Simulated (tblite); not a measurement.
Start geometry of `[SiH3]C1=CC2=CC=C(C3=NC=NC=N3)C=C2C=C1` from a force field or distance geometry (Å):
```
atom  x, y, z in Å
Si1    5.3242    0.2026    0.2767
C2     3.4631    0.1046   -0.0154
C3     2.9553   -0.0957   -1.2904
C4     1.5645   -0.1616   -1.5094
C5     0.6665   -0.0584   -0.4217
C6    -0.7299   -0.1333   -0.6275
C7    -1.6414   -0.0191    0.4360
C8    -3.0954   -0.0997    0.2192
N9    -3.9001    0.0070    1.2803
C10   -5.2095   -0.0736    1.0134
N11   -5.7501   -0.2550   -0.1933
C12   -4.8581   -0.3565   -1.1700
N13   -3.5371   -0.2870   -1.0289
C14   -1.1015    0.1689    1.7224
C15    0.2721    0.2564    1.9416
C16    1.1714    0.1374    0.8834
C17    2.5665    0.2157    1.0721
H18    5.7821    1.5881    0.0340
H19    5.6360   -0.1695    1.6846
H20    6.0289   -0.7087   -0.6479
H21    3.6011   -0.1796   -2.1524
H22    1.1939   -0.3163   -2.5116
H23   -1.0979   -0.2743   -1.6230
H24   -5.8939    0.0091    1.8470
H25   -5.2388   -0.4974   -2.1713
H26   -1.7776    0.2602    2.5907
H27    0.6415    0.4009    2.9543
H28    2.9434    0.3621    2.0843
```

Problem. What comes out of this run: GFN2-xTB geometry optimisation, gas phase in tblite?

Solution. 
```
atom  x, y, z in Å
Si1    5.2977    0.2082    0.2841
C2     3.4313    0.0961    0.0164
C3     2.9089   -0.0911   -1.2819
C4     1.5652   -0.1654   -1.5081
C5     0.6474   -0.0547   -0.4404
C6    -0.7412   -0.1314   -0.6357
C7    -1.6087   -0.0206    0.4302
C8    -3.0463   -0.1019    0.2161
N9    -3.8558    0.0090    1.2745
C10   -5.1429   -0.0725    1.0172
N11   -5.6830   -0.2510   -0.1785
C12   -4.8009   -0.3495   -1.1617
N13   -3.4946   -0.2842   -1.0311
C14   -1.1035    0.1734    1.7367
C15    0.2405    0.2500    1.9478
C16    1.1531    0.1382    0.8737
C17    2.5464    0.2084    1.0621
H18    5.7369    1.5819    0.0246
H19    5.5979   -0.1638    1.6670
H20    5.9611   -0.7061   -0.6470
H21    3.5979   -0.1798   -2.1100
H22    1.1801   -0.3121   -2.5074
H23   -1.1376   -0.2791   -1.6290
H24   -5.8211    0.0144    1.8582
H25   -5.1910   -0.4967   -2.1622
H26   -1.8080    0.2569    2.5492
H27    0.6322    0.3981    2.9442
H28    2.9172    0.3527    2.0679
```

The energy falls by 20.4 kJ/mol over 23 L-BFGS steps, the largest force on an atom goes from 2.27 to 0.009 eV/Å, and the atoms move by 0.043 Å rms after alignment. The bond that changes most is C3–C4 (both ends aromatic CH carbon), which shortens by 0.045 Å. Bonds longer at the end by more than 0.005 Å: 5 of 30; shorter: 15. Among the angles that change most is C15–C14–H26, from 118.3° to 121.5°. Rotational constants go from 1824, 169.6, 155.5 to 1829, 173.0, 158.3 MHz. The orientation of the end geometry is arbitrary; only internal coordinates are fixed.

Hardware: Arm Neoverse V1, one thread, no GPU, shared host. Cost: 0.4 s.

GFN2-xTB frequencies show an imaginary mode (21i cm⁻¹), so the point is no minimum at that level. 2 starts were optimised and ended at 0.00 and 0.02 kcal/mol (GFN2-xTB); the lowest of these is shown.

These are computed values.
